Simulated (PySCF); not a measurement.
Input for PySCF:
```python
from pyscf import gto, scf

mol = gto.M(
    atom='''
N    -1.112080    0.187701   -0.087967
N    -0.066697   -0.372410    0.096626
O     1.031429    0.161620   -0.007577
''',
    basis='pcseg-1',
    charge=0,
    spin=2,
    verbose=3,
)

mf = scf.UHF(mol)
mf.kernel()
mf.analyze()
```

What does this run give for the HOMO energy, <S^2>, number of basis functions?


```
Property                       Value
-------------------------  ---------
HOMO energy                -12.69 eV
<S^2>                          2.150
number of basis functions         42
```

These values belong to the state on which the SCF converged, which isn't shown to be the lowest.
